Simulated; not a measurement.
Starting geometry of a relaxation: [isotetrasilane]+ (intended: bonds 10 H–Si, 3 Si–Si), every atom displaced at random, sigma 0.40 A.

```xyz
14

Si    -0.4032     2.1038    -1.0813
Si    -0.3272     0.0431     0.1536
Si     1.9383    -1.0184     0.9546
Si    -1.3949    -1.3674     1.2098
H      1.2549     2.5081    -0.6955
H     -0.0246     1.2280    -2.6537
H     -1.6474     3.5130    -0.5527
H      0.7823     0.3185     1.2275
H      3.0620    -0.2705     0.0918
H      1.3613    -0.8529    -0.8498
H      1.6070    -1.8851     1.2445
H     -1.1021    -2.2837     0.7691
H     -3.2017    -0.4174     1.1609
H     -1.9047    -1.6191    -0.9788
```
Charge +1, spin multiplicity 2.

Question: Does this structure survive relaxation with PBE0/def2-TZVP, unrestricted, and what comes out?

Answer: After 54 energy evaluations the energy has fallen by 1798.2 kJ/mol and it rearranges. Against the start: No longer counted as bonds: Si2–Si3 (2.63 → 2.70 Å), Si2–H8 (1.57 → 3.08 Å). Newly counted as bonds: Si1–H5 (1.75 → 1.48 Å), Si1–H6 (1.84 → 1.48 Å), Si1–H7 (1.95 → 1.48 Å), Si2–H10 (2.16 → 1.65 Å), Si3–H8 (1.79 → 1.47 Å), Si3–H10 (1.90 → 1.65 Å), Si4–H13 (2.04 → 1.48 Å), Si4–H14 (2.26 → 1.48 Å). The end point (Cs): minimum.

Final geometry:
Bonds (Å): Si1–Si2 2.359, Si1–H5 1.481, Si1–H6 1.482, Si1–H7 1.480, Si2–Si4 2.359, Si2–H10 1.646, Si3–H8 1.474, Si3–H9 1.474, Si3–H10 1.651, Si3–H11 1.478, Si4–H12 1.480, Si4–H13 1.480, Si4–H14 1.481; angles (°): Si2–Si1–H5 106.0, Si2–Si1–H6 107.4, Si2–Si1–H7 104.0, H5–Si1–H6 112.7, H5–Si1–H7 113.0, H6–Si1–H7 112.9, Si1–Si2–Si4 134.3, Si1–Si2–H10 101.1, Si4–Si2–H10 101.1, H8–Si3–H9 117.3, H8–Si3–H10 107.5, H8–Si3–H11 114.9, H9–Si3–H10 107.6, H9–Si3–H11 114.9, H10–Si3–H11 90.5, Si2–Si4–H12 106.0, Si2–Si4–H13 104.0, Si2–Si4–H14 107.4, H12–Si4–H13 113.0, H12–Si4–H14 112.7, H13–Si4–H14 112.9, Si2–H10–Si3 109.9.

Another start of this set ends 19.72 kJ/mol lower at this level (the intended structure, bonds 10 H–Si, 3 Si–Si; C1). At the end point <S²> = 0.76. Bonds are judged by distance (1.2 times the sum of covalent radii, 1.32 for bridging hydrogen, 1.5 where pieces are held stiffly; atoms across a flat four-ring of two O, N, S or halogen bridges, and doubly bridged s-block atoms, are not joined).
